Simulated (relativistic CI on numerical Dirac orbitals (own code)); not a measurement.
## Ds10+: q coefficients and field-shift factors

Computed by Dirac-Coulomb-Breit CI, KLI orbitals optimised for each configuration, derivatives by finite differences, unscaled Slater integrals, QED left out (own radial code, finite nucleus).

CI space (outside the closed core [Xe] 4f14 5d10): 5f14.6s2.6p6, 5f14.6s2.6p5.6d, 5f14.6s2.6p5.6f, 5f13.6s2.6p6.6d, 5f14.6s.6p6.6d, 5f14.6s2.6p5.7s, 5f13.6s2.6p6.7s. Double excitations out of closed p, d and f shells are left out; levels of such configurations are missing from the list, as are those of other unlisted configurations, and high levels can miss mixing partners.

With x = (α/α₀)² − 1 an excitation energy changes as ω = ω₀ + qx; K = 2q/ω₀ is the relative enhancement. Terms are leading LS components, so labels can repeat. The field-shift factor is F = δν/δ⟨r²⟩ for the transition from the lowest level.

Lowest level 5f14.6s2.6p6 1S_0.

```csv
Level,ω₀ (cm⁻¹),q (cm⁻¹),F (GHz/fm²)
5f14.6s2.6p5.6d 3P°_0,358080,16520,136
5f14.6s2.6p5.6d 3P°_1,369484,19560,143
5f14.6s2.6p5.6d 3F°_3,380257,17130,137
5f14.6s2.6p5.6d 3D°_2,383327,17500,141
5f14.6s2.6p5.6d 3F°_4,404345,44300,176
5f14.6s2.6p5.6d 1D°_2,410665,43120,185
5f14.6s2.6p5.6d 3D°_3,425363,44190,176
5f14.6s2.6p5.6d 1P°_1,463859,20460,256
5f13.6s2.6p6.6d 3P°_2,506677,-190700,399
5f13.6s2.6p6.6d 3H°_5,515235,-188600,305
5f13.6s2.6p6.6d 3D°_3,521930,-187700,306
5f13.6s2.6p6.6d 3G°_4,525266,-187700,307
5f14.6s2.6p5.7s 3P°_2,529490,-219500,1830
```

At this charge transitions that keep the count of f electrons are usually good to a few per cent. Levels and lines within the n = 5 or 6 shells can be off by up to 10 % or somewhat more, and those that change n by about 2 %, since core polarisation is missing. Levels that differ in their count of f electrons can be misplaced by several ten thousand cm⁻¹, since the correlation energy of f electrons is missing or only estimated; rates across such gaps can be off by orders of magnitude.

(1) Which transition from the lowest level has the largest |K|?

Answers

(1) 5f14.6s2.6p5.7s 3P°_2 at 529490 cm⁻¹, K = -0.829.
